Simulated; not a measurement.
Values are calculated unless marked as measured or tabulated.
All-electron atom: Pu+ in [Rn] 5f6 7s1. Code: a radial shooting solver on a logarithmic mesh with Libxc functionals. Model: Dirac Kohn-Sham, LDA (Slater exchange, VWN5 correlation), spin-unpolarised, spherical densities, finite nucleus; open shells fill j = l - 1/2 first; Fermi nuclear charge, rms radius 5.8948 fm.

Normalised radial functions P(r) = r R(r) (large component), r in bohr:

r	5d3/2	7s1/2
0.002233	0.0005	0.0375
0.003076	0.0010	0.0423
0.004202	0.0020	0.0454
0.005786	0.0042	0.0451
0.007968	0.0089	0.0386
0.01097	0.0188	0.0234
0.01499	0.0384	-0.0010
0.02065	0.0772	-0.0331
0.02843	0.1470	-0.0613
0.03915	0.2576	-0.0658
0.05349	0.3944	-0.0288
0.07366	0.5022	0.0446
0.1014	0.4453	0.0955
0.1397	0.0985	0.0459
0.1908	-0.4290	-0.0816
0.2628	-0.7217	-0.1246
0.3619	-0.3075	0.0334
0.4984	0.6228	0.1880
0.6809	1.2452	0.0616
0.9377	1.1114	-0.2266
1.291	0.5692	-0.2631
1.778	0.1703	0.0638
2.43	0.0291	0.4515
3.346	0.0022	0.6050
4.608	0.0001	0.4564
6.345	0.0000	0.2013
8.669	0.0000	0.0488
11.94	0.0000	0.0051

5d3/2: eigenvalue -116.72 eV, 2 radial nodes at r = 0.149, 0.406 bohr, <r> = 0.829 bohr, 90 % of the charge inside 1.21 bohr. 7s1/2: eigenvalue -9.169 eV, 6 radial nodes at r = 0.0148, 0.0613, 0.157, 0.344, 0.729, 1.69 bohr, <r> = 3.74 bohr, 90 % of the charge inside 5.40 bohr.

Run time: the run behind this took 0.19 s of wall time on one thread (processor not recorded).
